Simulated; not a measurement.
Problem. Charge is removed step by step from the 4s1/2 level of neutral technetium, starting from [Kr] 4d5 5s2. Calculated with a radial shooting solver on a logarithmic mesh with Libxc functionals: Dirac Kohn-Sham, PBE, spin-unpolarised, spherical densities, point nucleus; open shells fill j = l - 1/2 first. At the starting occupation the eigenvalue is -73.222 eV. Estimate the energy to remove one whole electron from this level, the eigenvalue at the end, and how far E(n) bends from a straight line.

Solution. Delta-SCF 79.814 eV; final eigenvalue -86.806 eV; the deviation from the straight line is -1.701 eV at 0.5 electron removed, the largest on the grid computed. Slater's transition state (half an electron removed) gives 79.715 eV. Integrating minus the eigenvalue over the occupation (Janak's theorem) gives 79.814 eV. The mean slope of the eigenvalue, de/dn, is 13.6 eV per electron.

Timing: 5 timed runs behind this took 0.16 to 0.18 s of wall time each (median 0.17 s), on one thread (processor not recorded).
